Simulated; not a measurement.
`[NH2][In]([Cl])[O][SiH3]` + `FC[SiH3]` → `[NH2][InH][Cl]` + `FC[SiH2]O[SiH3]`  (redistribution)

Gas-phase electronic energies from the program, PBE0-D4/def2-TZVP geometries. CCSD(T)/CBS is the MP2 limit (def2-TZVPP, def2-QZVPP) plus CCSD(T) − MP2 in def2-TZVPP, frozen cores. Functionals use def2-TZVPP. def2 core potentials past Kr. For In outer-core shells are correlated without core-valence functions, which leaves a few kJ/mol of doubt a bond. One conformer a species, not always the lowest.

`[NH2][In]([Cl])[O][SiH3]`:

Z-matrix (Å, degrees):
```
Si
O 1 1.633
H 1 1.487 2 108.5
H 1 1.491 2 111.5 3 -119.6
H 1 1.490 2 111.6 3 119.7
In 2 1.966 1 135.8 3 -177.8
Cl 6 2.313 2 115.3 1 1.0
N 6 1.998 2 120.2 1 174.5
H 8 1.010 6 115.4 2 158.2
H 8 1.011 6 115.1 2 29.1
```

`FC[SiH3]`:

Cartesian coordinates in Å:
```
F 0.120 -0.023 1.931
C -0.565 -0.265 0.746
Si 0.494 0.235 -0.744
H -1.503 0.302 0.772
H -0.821 -1.329 0.710
H -0.291 -0.047 -1.976
H 1.750 -0.556 -0.762
H 0.815 1.683 -0.677
```

`[NH2][InH][Cl]`:

Z-matrix (Å, degrees):
```
N
In 1 1.995
H 1 1.008 2 118.5
H 1 1.007 2 121.6 3 -144.3
Cl 2 2.339 1 109.2 3 -17.1
H 2 1.693 1 131.5 3 168.1
```

`FC[SiH2]O[SiH3]`:

Cartesian coordinates in Å:
```
F 0.069 1.858 0.997
C 0.827 1.661 -0.158
Si 0.021 0.318 -1.211
O -0.073 -1.070 -0.361
Si -0.648 -1.744 1.019
H 0.889 2.614 -0.695
H 1.842 1.382 0.148
H -1.337 0.765 -1.612
H 0.866 0.091 -2.412
H 0.247 -1.416 2.157
H -2.018 -1.243 1.305
H -0.685 -3.214 0.825
```

```tsv
level	ΔE (kcal/mol)	difference from CCSD(T)/CBS
PBE-D4	-16.9	0.0
PBE0-D4	-18.6	-1.7
ωB97X-V	-18.6	-1.7
B2PLYP	-17.9	-1.0
PBE	-16.5	0.4
r2SCAN	-18.6	-1.7
PBE0	-18.3	-1.4
HF/def2-TZVPP	-20.8	-3.9
MP2/def2-TZVPP	-17.3	-0.4
SCS-MP2/def2-TZVPP	-17.3	-0.4
CCSD/def2-TZVPP	-18.3	-1.4
CCSD(T)/def2-TZVPP	-17.4	-0.5
HF/def2-QZVPP	-20.9	-4.0
SCS-MP2/def2-QZVPP	-17.1	-0.2
HF/CBS(def2)	-20.9	-4.0
CCSD/CBS(def2)	-17.8	-0.9
CCSD(T)/CBS	-16.9	0
```

Largest T1 diagnostic among the species: 0.014.

From PBE to PBE0 (25 % exact exchange), in def2-TZVPP and without D4, ΔE moves by −1.8 kcal/mol. In def2-TZVPP, CCSD(T) changes the Hartree–Fock value by +3.4 kcal/mol (the triples alone add +1.0 kcal/mol) and MP2 changes it by +3.4 kcal/mol.

CCSD(T)/CBS has its own doubt, a few kJ/mol and more with outer-core shells, so smaller differences from it don't rank the levels.

Wall times of runs on species here (6 to 12 atoms): PBE-D4/def2-TZVPP single point (4 runs), 2 to 4.2 s each; PBE0-D4/def2-TZVPP single point (4 runs), 1.7 to 4.5 s each; wB97X-V/def2-TZVPP single point (4 runs), 5.5 to 11 s each; PBE0-D4/def2-TZVP relaxation (4 runs), 13 to 81 s each; PBE0-D4/def2-TZVP vibrational analysis (3 runs), 55 s to 3.5 min each; CCSD(T)/def2-TZVPP single point (4 runs), 23 s to 6 min each. They ran on 2 to 4 threads of Arm Neoverse V1 or Arm Neoverse V2 (where recorded). Some hosts were shared, and the program was a development build.
